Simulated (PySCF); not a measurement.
In(F)2(Cl)(SH2) (ClF2H2InS), SMILES S.[Cl][In]([F])[F] (of its parts, which are bonded in the computed structure), neutral, multiplicity 1.

Geometry optimised at PBE-D3(BJ)/def2-SVP. The def2 effective core potentials stand for the cores of In; spin–orbit coupling is left out.

Two levels are set side by side: TDA-PBE/def2-SVPD (PySCF) and TDA-PBE0/def2-SVPD (PySCF). Vertical, same geometry. The lowest singlet is HOMO→LUMO 98 % with PBE and HOMO−1→LUMO 99 % with the other functional; states are paired by order. Differences are taken from unrounded values.

| quantity | TDA-PBE0 |
|---|---|
| lowest singlet excitation (eV) | 5.24 |
| lowest triplet excitation (TDA) (eV) | 4.80 |
| first bright state (f over 0.05) (eV) | 5.94 |
| its oscillator strength | 0.18 |

Q: What does TDA-PBE give, and how far is it from TDA-PBE0? (An estimate is asked for; the answer gives what the named calculation found.)

A: 
```
quantity                               TDA-PBE  TDA-PBE minus TDA-PBE0
-------------------------------------  -------  ----------------------
lowest singlet excitation (eV)            4.52                   -0.72
lowest triplet excitation (TDA) (eV)      4.14                   -0.66
first bright state (f over 0.05) (eV)     4.93                   -1.01
its oscillator strength                   0.11                   -0.07
```

Functionals without exact exchange tend to place singlet excitations lower, as here. Differences between two approximate levels are no errors against the true value.

Rough cost on one machine, each run with all the roots and properties that it gave: TDA-PBE0 against TDA-PBE about 2 times.
